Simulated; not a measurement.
A set of 12 reactions (substitution), with CCSD(T)/CBS values in kJ/mol:

```json
{"reaction": "`B/C=C/CO` + HCl → `OC/C=C/Cl` + BH₃", "ΔE": "90.6"}
{"reaction": "`CCCCS` + `FCS` → `FCSCS` + `CCC`", "ΔE": "1.7"}
{"reaction": "`CC(F)C(=N)O` + H₂S → `CC(F)S` + `N=CO`", "ΔE": "17.3"}
{"reaction": "`FCC[SiH3]` + `[F][AlH][SH]` → `FC[S][AlH][F]` + `C[SiH3]`", "ΔE": "-5.9"}
{"reaction": "`NCC[SiH2]N` + `NCN` → `NCNCN` + `C[SiH2]N`", "ΔE": "3.3"}
{"reaction": "`B[Se]C(C)O` + `N[SiH3]` → `CC(O)N[SiH3]` + `B[SeH]`", "ΔE": "10.1"}
{"reaction": "`C[CH](C)[In]([OH])[SH]` + `[CH3][SnH]([OH])[SH]` → `C[O][SnH]([CH3])[SH]` + `C[CH2][In]([OH])[SH]`", "ΔE": "55.5"}
{"reaction": "`BB[SiH](O)C=N` + HI → `N=CI` + `BB[SiH2]O`", "ΔE": "21.8"}
{"reaction": "`CN(C)BF` + `OCO` → `COCO` + `CNBF`", "ΔE": "23.2"}
{"reaction": "`C#C[SiH](O)F` + `CC=N` → `C#C/N=C\\C` + `O[SiH2]F`", "ΔE": "88.0"}
{"reaction": "`C[SiH](O)[GeH2][OH]` + `[OH][In]([F])[SH]` → `C[O][In]([F])[SH]` + `O[SiH2][GeH2][OH]`", "ΔE": "112.9"}
{"reaction": "`C[O][Zr]([CH3])([NH2])[OH]` + `N[SiH]([SiH3])S` → `CS[SiH](N)[SiH3]` + `[CH3][Zr]([NH2])([OH])[OH]`", "ΔE": "-39.2"}
```

Program: an electronic-structure code. Geometries: PBE0-D4/def2-TZVP. ΔE: electronic, gas phase. CCSD(T)/CBS is the MP2 limit (def2-TZVPP, def2-QZVPP) plus CCSD(T) − MP2 in def2-TZVPP, frozen cores. This one scheme is used for every species. Double bonds are as drawn, so ΔE can hold a change between cis and trans. DFT in def2-TZVPP. B3LYP here is the variant with VWN-RPA as its local correlation; programs differ in this. def2 core potentials past Kr. For Ge, I, In, Se, Sn, Zr outer-core shells are correlated without core-valence functions, which leaves a few kJ/mol of doubt a bond. Scalar relativity is left out up to krypton. Each species was taken in one conformer, which may not be the lowest. Close contacts that the SMILES don't draw, and that count in the energies: Al···F 1.96 Å in `FC[S][AlH][F]`; H···B 1.34 Å in `BB[SiH2]O`.

Task: Give the mean, mean absolute and largest difference (level minus CCSD(T)/CBS, kJ/mol) for: B3LYP-D4, ωB97X-V, ωB97M-V, B2PLYP, r2SCAN, PBE0, HF/def2-TZVPP, MP2/def2-TZVPP, SCS-MP2/def2-TZVPP, CCSD/def2-TZVPP, CCSD(T)/def2-TZVPP, HF/def2-QZVPP, SCS-MP2/def2-QZVPP, CCSD/CBS(def2). (Estimate.)

Result: the program gave:
| level | mean | mean absolute | largest |
| --- | --- | --- | --- |
| B3LYP-D4 | -2.0 | 6.6 | 17.9 |
| ωB97X-V | -1.7 | 5.6 | 17.6 |
| ωB97M-V | -1.3 | 2.5 | -5.1 |
| B2PLYP | -1.4 | 4.7 | -10.2 |
| r2SCAN | -3.8 | 4.6 | -18.8 |
| PBE0 | -3.1 | 4.8 | -20.4 |
| HF/def2-TZVPP | 5.0 | 16.9 | 85.5 |
| MP2/def2-TZVPP | -0.4 | 3.0 | -13.5 |
| SCS-MP2/def2-TZVPP | 0.0 | 2.5 | 5.8 |
| CCSD/def2-TZVPP | 2.6 | 5.7 | 22.0 |
| CCSD(T)/def2-TZVPP | 0.9 | 3.0 | 7.4 |
| HF/def2-QZVPP | 4.7 | 16.8 | 83.9 |
| SCS-MP2/def2-QZVPP | -0.4 | 1.1 | -4.1 |
| CCSD/CBS(def2) | 1.7 | 2.8 | 14.6 |

The largest T1 diagnostic in the set is 0.016, for `C[O][In]([F])[SH]` (customary mark 0.02).

CCSD(T)/CBS is a level of theory with its own doubt, and the functionals carry their triple-zeta basis error, so these figures describe this set and don't rank the functionals.

Wall-clock times of runs on species here (2 to 15 atoms): PBE0-D4/def2-TZVPP single point (48 runs), 0.2 to 13 s each on 2 to 4 threads, plus one NVIDIA H100 GPU for 7 of the runs; wB97X-V/def2-TZVPP single point (48 runs), 0.45 to 14 s each on 2 to 4 threads, plus one NVIDIA H100 GPU for 7 of the runs; wB97M-V/def2-TZVPP single point (48 runs), 0.7 to 20 s each on 2 to 4 threads, plus one NVIDIA H100 GPU for 7 of the runs; CCSD(T)/def2-QZVPP single point (12 runs), 0.95 s to 9.2 min each on 2 to 4 threads, plus one NVIDIA H100 GPU for 4 of the runs; PBE0-D4/def2-TZVP relaxation (48 runs), 0.6 s to 4 min each on 2 to 4 threads, plus one NVIDIA H100 GPU for 7 of the runs; PBE0-D4/def2-TZVP vibrational analysis (34 runs), 1.5 s to 4.7 min each on 2 to 4 threads, plus one NVIDIA H100 GPU for 2 of the runs. They ran on various AMD EPYC, Arm Neoverse and Intel Xeon processors (where recorded). Some hosts and some GPUs were shared, and the program was a development build.
